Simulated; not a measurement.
A nudged elastic band was laid between two geometries of CH6O2SSi (11 atoms, charge 0, multiplicity 1).

These are results of RKS B3LYP-D4/6-31G* in the program, not measurements.

- movable images: 7
- climbing image: yes
- spring: 5.0 eV/Å²
- optimiser: quadratic models (default)
- start path: through a guess of the saddle point
- force threshold: 0.05 eV/Å
- iteration limit: 60
- end points: relaxed

Initial state:

```xyz
11
Properties=species:S:1:pos:R:3
Si -0.354 0.126 0.248
S 0.908 1.495 1.362
C 0.636 -0.851 -0.990
H 1.133 -0.187 -1.705
O -1.529 0.892 -0.623
O -1.107 -0.779 1.419
H 1.629 1.924 0.304
H -0.030 -1.514 -1.553
H 1.402 -1.461 -0.502
H -2.134 1.448 -0.111
H -0.554 -1.093 2.149
```

Final state:

```xyz
11
Properties=species:S:1:pos:R:3
Si -0.837 -0.550 0.003
S 1.497 2.027 0.645
C 0.336 -1.361 -0.918
H 1.546 0.770 0.125
O -1.611 0.815 -0.467
O -1.241 -0.868 1.570
H 1.363 2.594 -0.573
H 0.540 -1.045 -1.936
H 0.737 -2.326 -0.626
H -1.575 1.533 0.185
H -0.754 -1.589 1.994
```

(1) Which bonds break or form, and what moves?

(2) What energy profile does the band end with?

(3) What is the geometry of the highest image?

Answers

(1) Bonds broken: Si1–S2, C3–H4. Bonds formed: S2–H4. CH6O2SSi becomes CH4O2Si + H2S.

(2) The forces met the threshold. The highest image is number 6 of 0 to 8, 79.2 kcal/mol above the first end and 3.3 kcal/mol above the last; the last end lies 75.9 kcal/mol above the first. Neighbouring images differ by up to 1.5 eV, so the band resolves the path poorly. A vibrational analysis at the climbing image gives one clearly imaginary mode, 981i cm⁻¹: a first-order saddle point. The orbitals stay closed-shell, which can raise the energy where a bond breaks towards radicals; this wasn't checked here.

```
image  path coordinate (Å)  energy (kcal/mol)  Si1–S2 (Å)  C3–H4 (Å)  S2–H4 (Å)
    0                 0.00                0.0        2.17       1.10       3.51
    1                 0.87                0.7        2.17       1.09       3.32
    2                 1.75                1.3        2.17       1.09       3.27
    3                 2.62                7.2        2.20       1.09       3.01
    4                 3.49               29.7        2.41       1.09       2.49
    5                 4.36               64.0        3.03       1.11       2.19
    6                 5.23               79.2        3.53       1.50       1.63
    7                 7.18               76.2        3.82       2.39       1.37
    8                 9.14               75.9        3.54       2.66       1.36
```

(3) 
```xyz
11
Properties=species:S:1:pos:R:3
Si -0.998 -0.420 -0.069
S 2.165 0.744 0.996
C 0.418 -0.831 -1.011
H 1.341 0.052 -0.234
O -2.365 0.222 -0.687
O -0.853 -0.143 1.520
H 1.790 1.990 0.630
H 0.366 -0.724 -2.094
H 0.928 -1.747 -0.705
H -2.891 0.777 -0.090
H 0.100 0.080 1.744
```

The run took 6.4 min on 2 threads of Intel(R) Xeon(R) Platinum 8488C (Sapphire Rapids) (shared host), peak memory 0.23 GiB.
